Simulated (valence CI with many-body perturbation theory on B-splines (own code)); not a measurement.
## E1 line list for Fm LXVIII

Method: valence CI with perturbative core correlation (CI+MBPT): five valence electrons over a frozen Dirac-Fock core [Ar] 3d10, radial functions for each j: 11 s, 11 p, 10 d, 8 f, 5 g, 2 h, with the one-electron correlation potential Σ1, the two-electron term Σ2, the three-electron term Σ3, Breit, model QED; selected CI, second order for the rest, scaled by the run's own slope (own B-spline code, finite nucleus).

The last digits are not significant, and no measured levels were compared; by estimate large intervals hold to a few tenths of a per cent, small ones and those within an open d or f shell to about a per cent. Among the levels kept, up to 2100 cm⁻¹ of a level comes from second order outside the variational space, and about a tenth of that is noise between levels of different J, which matters for small intervals.

Lines 101 to 150 of 545 in falling wavelength, among levels below 1484.0 eV, chosen from the strongest by gf and those to the six lowest levels. Wavelengths and rates use the calculated energies. Electric multipoles are in the length gauge with retardation, E1 and E2 with the static RPA response of the core. Weak lines are less certain than strong ones. Lines between different terms over intervals too small for the method are left out, as are lines whose strength nearly cancels. Where a level lies close to another of its J and parity, the split of strength between their lines is uncertain. The highest levels of a list are the least certain.

Levels are named by their leading jj configuration (3d3/2^4 stands for four electrons in 3d with j = 3/2), which in mixed levels can hold well under half, so a name can repeat and another be missing. Letters in brackets count levels of one name in rising energy.

| λ vac (nm) | Upper | Lower | A (s⁻¹) | log gf | Branch % |
| --- | --- | --- | --- | --- | --- |
| 4.871 | (4s^2 4p1/2 4d3/2 4d5/2) J=9/2 | (4s^2 4p1/2 4p3/2 4d5/2) J=9/2 | 5.69e+10 | -0.69 | 16.3 |
| 4.766 | (4s^2 4p1/2 4d3/2 4f5/2) J=9/2 | (4s^2 4p1/2 4d3/2 4d5/2) J=9/2 | 4.87e+10 | -0.78 | 53.0 |
| 4.670 | (4s^2 4p1/2 4p3/2 4d3/2) J=3/2 [b] | (4s^2 4p1/2 4p3/2^2) J=1/2 | 9.02e+09 | -1.93 | 0.0 |
| 4.651 | (4s^2 4p1/2 4p3/2 4d3/2) J=1/2 [b] | (4s^2 4p1/2 4p3/2^2) J=1/2 | 2.45e+09 | -2.80 | 0.0 |
| 4.632 | (4s 4p1/2^2 4d3/2 4d5/2) J=9/2 | (4s 4p1/2^2 4p3/2 4d5/2) J=9/2 | 7.52e+10 | -0.62 | 20.9 |
| 4.557 | (4s^2 4p1/2^2 4f5/2) J=5/2 | (4s^2 4p1/2^2 4d5/2) J=5/2 | 2.23e+10 | -1.38 | 2.5 |
| 4.550 | (4s^2 4p1/2 4p3/2 4d3/2) J=5/2 [b] | (4s^2 4p1/2 4p3/2^2) J=5/2 | 7.08e+09 | -1.88 | 0.0 |
| 4.488 | (4s^2 4p1/2 4p3/2 4d3/2) J=3/2 [b] | (4s^2 4p1/2 4p3/2^2) J=5/2 | 6.50e+09 | -2.10 | 0.0 |
| 4.456 | (4s^2 4p1/2 4d3/2 4f7/2) J=9/2 [b] | (4s^2 4p1/2 4p3/2 4f7/2) J=7/2 [b] | 4.62e+10 | -0.86 | 0.3 |
| 4.423 | (4s^2 4p1/2 4p3/2 4d3/2) J=5/2 [b] | (4s^2 4p1/2 4p3/2^2) J=3/2 | 5.54e+09 | -2.01 | 0.0 |
| 4.365 | (4s^2 4p1/2 4p3/2 4d3/2) J=3/2 [b] | (4s^2 4p1/2 4p3/2^2) J=3/2 | 2.45e+09 | -2.55 | 0.0 |
| 4.348 | (4s^2 4p1/2 4p3/2 4d3/2) J=1/2 [b] | (4s^2 4p1/2 4p3/2^2) J=3/2 | 4.54e+10 | -1.59 | 0.3 |
| 4.229 | (4s^2 4p1/2 4p3/2 4f7/2) J=5/2 [a] | (4s^2 4p1/2 4p3/2 4d5/2) J=5/2 [b] | 8.18e+10 | -0.88 | 12.9 |
| 4.215 | (4s^2 4p1/2 4p3/2 4f7/2) J=7/2 [c] | (4s^2 4p1/2 4p3/2 4d5/2) J=7/2 [b] | 6.59e+10 | -0.85 | 6.6 |
| 4.210 | (4s 4p1/2^2 4p3/2 4f7/2) J=7/2 [b] | (4s 4p1/2^2 4p3/2 4d5/2) J=5/2 [b] | 1.65e+11 | -0.45 | 3.3 |
| 4.198 | (4s^2 4p1/2 4p3/2 4f7/2) J=9/2 [b] | (4s^2 4p1/2 4p3/2 4d5/2) J=7/2 [b] | 1.54e+11 | -0.39 | 26.2 |
| 4.193 | (4s 4p1/2^2 4p3/2 4f7/2) J=3/2 | (4s 4p1/2^2 4p3/2 4d5/2) J=1/2 | 2.50e+11 | -0.58 | 36.3 |
| 4.186 | (4s^2 4p1/2 4d3/2 4f7/2) J=7/2 [b] | (4s^2 4p1/2 4p3/2 4f5/2) J=5/2 [c] | 9.21e+10 | -0.71 | 0.5 |
| 4.178 | (4s^2 4p1/2 4p3/2 4f7/2) J=7/2 [c] | (4s^2 4p1/2 4p3/2 4d5/2) J=5/2 [b] | 1.02e+11 | -0.67 | 10.3 |
| 4.147 | (4s^2 4p1/2 4p3/2 4f7/2) J=3/2 | (4s^2 4p1/2 4p3/2 4d5/2) J=1/2 | 2.49e+11 | -0.59 | 37.1 |
| 4.142 | (4s^2 4p1/2 4p3/2 4f7/2) J=5/2 [b] | (4s^2 4p1/2 4p3/2 4d5/2) J=3/2 [b] | 2.61e+11 | -0.39 | 30.4 |
| 4.128 | (4s 4p1/2^2 4p3/2 4f7/2) J=9/2 [a] | (4s 4p1/2^2 4p3/2 4d5/2) J=7/2 [a] | 1.69e+11 | -0.37 | 22.4 |
| 4.121 | (4s^2 4p1/2 4d3/2 4f7/2) J=5/2 [b] | (4s^2 4p1/2 4p3/2 4f5/2) J=3/2 [b] | 8.08e+10 | -0.91 | 0.4 |
| 4.119 | (4s 4p1/2^2 4p3/2 4f7/2) J=7/2 [a] | (4s 4p1/2^2 4p3/2 4d5/2) J=7/2 [a] | 8.91e+10 | -0.74 | 4.0 |
| 4.111 | (4s 4p1/2^2 4p3/2 4f5/2) J=7/2 [b] | (4s 4p1/2^2 4p3/2 4d5/2) J=5/2 [a] | 6.83e+10 | -0.86 | 1.7 |
| 4.111 | (4s 4p1/2^2 4p3/2 4f7/2) J=5/2 [a] | (4s 4p1/2^2 4p3/2 4d5/2) J=3/2 [a] | 1.61e+11 | -0.61 | 14.8 |
| 4.091 | (4s^2 4p1/2 4d3/2 4f5/2) J=5/2 [b] | (4s^2 4p1/2 4d3/2 4d5/2) J=3/2 [a] | 1.31e+11 | -0.71 | 1.2 |
| 4.083 | (4s^2 4p1/2 4d3/2 4f7/2) J=9/2 [a] | (4s^2 4p1/2 4d3/2 4d5/2) J=9/2 | 6.79e+10 | -0.77 | 11.0 |
| 4.074 | (4s 4p1/2^2 4p3/2 4f7/2) J=5/2 [b] | (4s 4p1/2^2 4p3/2 4d5/2) J=3/2 [b] | 2.57e+11 | -0.42 | 4.5 |
| 4.058 | (4s 4p1/2^2 4p3/2 4f7/2) J=5/2 [a] | (4s^2 4p1/2 4d3/2^2) J=3/2 | 1.62e+11 | -0.62 | 14.9 |
| 4.056 | (4s^2 4p1/2^2 4f7/2) J=7/2 | (4s^2 4p1/2^2 4d5/2) J=5/2 | 4.95e+11 | -0.01 | 99.9 |
| 4.045 | (4s^2 4p1/2 4d3/2 4f7/2) J=5/2 [b] | (4s^2 4p1/2 4d3/2 4d5/2) J=3/2 [b] | 3.16e+11 | -0.33 | 1.7 |
| 4.043 | (4s^2 4p1/2 4d3/2 4f7/2) J=7/2 [a] | (4s^2 4p1/2 4d3/2 4d5/2) J=5/2 | 3.28e+11 | -0.19 | 25.3 |
| 4.036 | (4s^2 4p1/2 4d3/2 4f7/2) J=5/2 [a] | (4s^2 4p1/2 4d3/2 4d5/2) J=3/2 [a] | 2.00e+11 | -0.53 | 2.6 |
| 4.036 | (4s^2 4p1/2 4d3/2 4f7/2) J=3/2 | (4s^2 4p1/2 4d3/2 4d5/2) J=1/2 | 3.88e+11 | -0.42 | 39.5 |
| 4.033 | (4s^2 4p1/2 4d3/2 4f7/2) J=9/2 [a] | (4s^2 4p1/2 4d3/2 4d5/2) J=7/2 | 3.66e+11 | -0.05 | 59.1 |
| 4.032 | (4s^2 4p1/2 4p3/2 4f7/2) J=7/2 [b] | (4s^2 4p1/2 4p3/2 4d5/2) J=5/2 [a] | 2.70e+11 | -0.28 | 9.7 |
| 4.029 | (4s^2 4p1/2 4d3/2 4f5/2) J=5/2 [b] | (4s^2 4p1/2 4d3/2 4d5/2) J=5/2 | 7.31e+10 | -0.97 | 0.7 |
| 4.021 | (4s 4p1/2^2 4p3/2 4f7/2) J=7/2 [a] | (4s 4p1/2^2 4p3/2 4d5/2) J=5/2 [a] | 2.52e+11 | -0.31 | 11.4 |
| 4.012 | (4s^2 4p1/2 4d3/2 4f7/2) J=7/2 [b] | (4s^2 4p1/2 4p3/2 4f5/2) J=5/2 [b] | 2.52e+11 | -0.31 | 1.4 |
| 4.009 | (4s^2 4p1/2 4d3/2 4f7/2) J=7/2 [a] | (4s^2 4p1/2 4d3/2 4d5/2) J=7/2 | 1.55e+11 | -0.52 | 12.0 |
| 4.006 | (4s^2 4p1/2 4d3/2 4f7/2) J=3/2 | (4s^2 4p1/2 4d3/2 4d5/2) J=3/2 [a] | 2.16e+11 | -0.68 | 22.0 |
| 4.001 | (4s 4p1/2^2 4p3/2 4f7/2) J=7/2 [b] | (4s 4p1/2^2 4p3/2 4d5/2) J=7/2 [b] | 7.81e+10 | -0.82 | 1.5 |
| 4.000 | (4s 4p1/2^2 4p3/2 4f7/2) J=3/2 | (4s 4p1/2^2 4p3/2 4d5/2) J=3/2 [a] | 1.21e+11 | -0.94 | 17.6 |
| 3.998 | (4s^2 4p1/2 4d3/2 4f7/2) J=11/2 | (4s^2 4p1/2 4d3/2 4d5/2) J=9/2 | 3.48e+11 | 0.00 | 82.7 |
| 3.995 | (4s^2 4p1/2 4p3/2 4f7/2) J=5/2 [a] | (4s^2 4p1/2 4p3/2 4d5/2) J=3/2 [a] | 5.07e+11 | -0.14 | 79.9 |
| 3.989 | (4s 4p1/2^2 4p3/2 4f7/2) J=9/2 [b] | (4s 4p1/2^2 4p3/2 4d5/2) J=7/2 [b] | 3.85e+11 | -0.04 | 7.0 |
| 3.988 | (4s^2 4p1/2 4p3/2 4f7/2) J=7/2 [c] | (4s^2 4p1/2 4p3/2 4d5/2) J=5/2 [a] | 1.47e+11 | -0.55 | 14.8 |
| 3.976 | (4s^2 4p1/2 4d3/2 4f7/2) J=5/2 [a] | (4s^2 4p1/2 4d3/2 4d5/2) J=5/2 | 1.41e+11 | -0.70 | 1.8 |
| 3.961 | (4s 4p1/2^2 4p3/2 4f7/2) J=5/2 [a] | (4s 4p1/2^2 4p3/2 4d5/2) J=5/2 [a] | 1.74e+11 | -0.61 | 15.9 |

Time and hardware: the run behind this took 5 min of wall time on one thread of Arm Neoverse V2. The host was shared with other jobs.
